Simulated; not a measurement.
BFH2 (SMILES BF) moved off its minimum; all values from the program, cores frozen in correlated methods.
(charge 0, multiplicity 1)
```xyz
4

B     -0.06586    -0.32275    -0.55570
H     -1.16033    -0.38162    -1.01683
H      0.89478    -0.80313    -1.11690
F      0.16094     0.32871     0.54287
```

```json
[
 {"level": "HF/def2-TZVPP", "largest force (eV/Å)": "1.11", "on atom": "B1", "rms difference from CCSD(T)/aug-cc-pVTZ (eV/Å)": "0.335", "dipole (D)": "0.89"},
 {"level": "PBE/def2-TZVPP", "largest force (eV/Å)": "1.60", "on atom": "B1", "rms difference from CCSD(T)/aug-cc-pVTZ (eV/Å)": "0.112", "dipole (D)": "0.48"},
 {"level": "r2SCAN/def2-TZVPP", "largest force (eV/Å)": "1.43", "on atom": "B1", "rms difference from CCSD(T)/aug-cc-pVTZ (eV/Å)": "0.106", "dipole (D)": "0.55"},
 {"level": "B3LYP/def2-TZVPP", "largest force (eV/Å)": "1.53", "on atom": "B1", "rms difference from CCSD(T)/aug-cc-pVTZ (eV/Å)": "0.074", "dipole (D)": "0.62"},
 {"level": "wB97M-V/def2-TZVPP", "largest force (eV/Å)": "1.59", "on atom": "B1", "rms difference from CCSD(T)/aug-cc-pVTZ (eV/Å)": "0.067", "dipole (D)": "0.60"},
 {"level": "MP2/aug-cc-pVTZ", "largest force (eV/Å)": "1.79", "on atom": "B1", "rms difference from CCSD(T)/aug-cc-pVTZ (eV/Å)": "0.055", "dipole (D)": "0.68"},
 {"level": "CCSD(T)/aug-cc-pVTZ", "largest force (eV/Å)": "1.67", "on atom": "B1", "rms difference from CCSD(T)/aug-cc-pVTZ (eV/Å)": "0.000", "dipole (D)": "0.68"}
]
```

The differences count from one level among others, with limits of its own. Forces at CCSD(T)/aug-cc-pVTZ (eV/Å):

| atom | Fx | Fy | Fz |
|---|---|---|---|
| B1 | 0.503 | -0.632 | -1.458 |
| H2 | -0.202 | 0.009 | 0.158 |
| H3 | -0.302 | 0.035 | 0.191 |
| F4 | 0.000 | 0.587 | 1.109 |
